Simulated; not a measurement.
Reactions of GeH₆OSi (`O[SiH2][GeH3]`).

Computed with an electronic-structure code on PBE0-D4/def2-TZVP structures; ΔE is electronic, products minus reactants. CCSD(T)/CBS is the MP2 limit (def2-TZVPP, def2-QZVPP) plus CCSD(T) − MP2 in def2-TZVPP, frozen cores. This one scheme is used for every species. DFT in def2-TZVPP. For Ge outer-core shells are correlated without core-valence functions, which leaves a few kJ/mol of doubt a bond. Scalar relativity is left out up to krypton. One conformer a species, not always the lowest.

```json
{"reaction": "`O[SiH2][GeH3]` + `[SH][GeH3]` → `[GeH3][S][GeH3]` + `O[SiH3]`", "MP2/CBS(def2) (kJ/mol)": "-49", "PBE0-D4 (kJ/mol)": "-34", "CCSD(T)/CBS(def2) (kJ/mol)": "-40"}
{"reaction": "`O[SiH2][GeH3]` + `[SiH3][SiH2][SiH2][GeH3]` → `[SiH3][SiH2][SiH2][GeH2][SiH2][GeH3]` + H₂O", "MP2/CBS(def2) (kJ/mol)": "39", "PBE0-D4 (kJ/mol)": "31", "CCSD(T)/CBS(def2) (kJ/mol)": "40"}
{"reaction": "`O[SiH2][GeH3]` + `O[SiH](F)F` → `O[SiH2]O[SiH](F)F` + GeH₄", "MP2/CBS(def2) (kJ/mol)": "-123", "PBE0-D4 (kJ/mol)": "-107", "CCSD(T)/CBS(def2) (kJ/mol)": "-120"}
{"reaction": "`O[SiH2][GeH3]` + `C[SiH2]O` → `C[SiH](O)[SiH2]O` + GeH₄", "MP2/CBS(def2) (kJ/mol)": "25", "PBE0-D4 (kJ/mol)": "16", "CCSD(T)/CBS(def2) (kJ/mol)": "22"}
```

Largest T1 diagnostic: 0.013, for `[SiH3][SiH2][SiH2][GeH2][SiH2][GeH3]`.

Wall times of runs on species here (3 to 20 atoms): PBE0-D4/def2-TZVPP single point (12 runs), 0.2 to 7 s each on 2 to 8 threads, plus one NVIDIA H100 GPU for one of the runs; PBE0-D4/def2-TZVP vibrational analysis (9 runs), 0.8 s to 3.3 min each on 2 to 8 threads. They ran on various Arm Neoverse and Intel Xeon processors (where recorded). Some hosts and some GPUs were shared, so the times are rough. The program was a development build.
